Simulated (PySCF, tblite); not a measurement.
Computed geometry: GFN2-xTB, gas phase. One conformer each, none proved a minimum here. Atom numbers follow the mapped SMILES. Open shells are treated by occupation alone.

**Question.** Rank these C–C bonds from shortest to longest.
A. C7–C8 in `[CH3:1][P:2]([CH3:3])(=[O:4])[N:5]1[CH2:6][CH2:7][CH2:8][CH2:9]1` with C1–P2–N5–C6 -71°, P2–N5–C6–C7 -102°, N5–C6–C7–C8 -14°, C6–C7–C8–C9 -10°, C7–C8–C9–N5 30°
B. C3–C7 in `[OH:1][SiH2:2][c:3]1[cH:4][cH:5][o:6][cH:7]1` with H–O1–Si2–C3 57°, O1–Si2–C3–C4 -172°
C. C1–C2 in `[CH3:1][c:2]1[c:3][n:4][o:5][cH:6]1` (doublet state)

**Answer.** B (1.366 Å), C (1.482 Å), A (1.538 Å).

- 1.366 Å: aromatic, substituted aromatic carbon to aromatic CH next to a ring oxygen, in a 5-membered ring
- 1.482 Å: drawn single, ends: carbon bonded to C and 3 H; carbon bonded to 3 C
- 1.538 Å: drawn single, both ends ring CH2 carbon, in a 5-membered ring

**Question.** Order these C–C–C angles, narrowest first.
A. C1–C2–C3 in `[CH3:1][c:2]1[c:3][n:4][o:5][cH:6]1` (doublet state)
B. C2–C3–C8 in `[CH3:1][CH2:2][C@H:3]1[CH:4]=[C:5]([F:6])[S:7][CH2:8]1` with C1–C2–C3–C4 64°, C2–C3–C4–C5 101°, C4–C5–S7–C8 11°, C5–S7–C8–C3 -21°, C2–C3–C8–S7 -95°
C. C3–C4–C5 in `[OH:1][SiH2:2][c:3]1[cH:4][cH:5][o:6][cH:7]1` with H–O1–Si2–C3 57°, O1–Si2–C3–C4 -172°

**Answer.** C (106.8°), B (111.2°), A (129.5°).

Run times: 4 timed runs behind this (inputs of 10 to 23 atoms) took 0.15 to 41 s of wall time each, on one thread of various Arm Neoverse processors (where recorded). Some hosts were shared with other jobs, which can slow a run.
